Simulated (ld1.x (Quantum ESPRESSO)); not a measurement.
PBE TM semilocal dataset for zinc (Zn), scalar-relativistic all-electron reference.

ld1.x (Quantum ESPRESSO) 7.5 input, shortened:

```
&input
   title='Zn', zed=30., rel=1, dft='PBE', iswitch=3,
   config='[Ar] 3d10 4s2 4p0'
 /
 &inputp
   pseudotype=1, tm=.true., lloc=1,
   nlcc=.true., rcore=0.75
 /
3
3S  1  0   2.00   0.00  1.05  1.05  0.0
3D  3  2  10.00   0.00  0.75  0.75  0.0
3P  2  1   6.00   0.00  1.10  1.10  0.0
 &test
   configts(1)='3s2 3p6 3d10 4s2 4p0'
 /
```

Occupied shells without a wave of their own: 4s. They enter only through the test configuration that unscreens the potential, and ld1.x also counts them in the model core charge.

All-electron outer shells of the reference configuration (PBE, scalar-relativistic, ld1.x):

| shell | level (eV) | outermost node (bohr) | outermost maximum (bohr) |
| --- | --- | --- | --- |
| 2s | -1158.33 | 0.07 | 0.19 |
| 2p | -1004.03 | – | 0.15 |
| 3s | -129.23 | 0.28 | 0.59 |
| 3p | -83.40 | 0.25 | 0.59 |
| 3d | -10.14 | – | 0.57 |
| 4s | -5.98 | 0.85 | 2.09 |
| 4p | -1.12 | 0.92 | 3.08 |

Task: Does the generator finish with these settings?

Result: Yes, a potential is produced.

Task: Estimate the cutoffs (Ry, on a coarse ladder) from which the occupation-weighted sum of valence levels, in a spherical-Bessel basis at the reference potential, stays within 10 and 1 mRy of its value at 400 Ry.

Result: over 300 Ry and over 300 Ry.

Task: Which valence shell sets the plane-wave cutoff?

Result: 3d: its level needs over 300 Ry to come within 1 mRy, against 160 Ry for 3s.

Task: Tests: 3s2 3p6 3d10 4s1 4p0; 3s2 3p6 3d10 4s0 4p0; 3s2 3p6 3d9 4s0 4p0; 3s2 3p6 3d10 4s1 4p1; 3s2 3p6 3d10 4s1.5 4p0; 3s2 3p6 3d8 4s0 4p0; 3s2 3p6 3d10 4s0 4p2. Which has the largest error in its energy relative to the reference configuration, and how large is it?

Result: 3s2 3p6 3d8 4s0 4p0, with -6532 meV (all-electron minus pseudo) on +130.68 eV.

ld1.x takes every shell without a wave as core, so the model core holds the 4s electrons as well and exchange and correlation see them twice. This cancels in the reference configuration, but the file is broken for other ones, and its errors say nothing about a proper core correction.

Run time: the run behind this took 1.9 s (wall time) on one thread (processor not recorded).
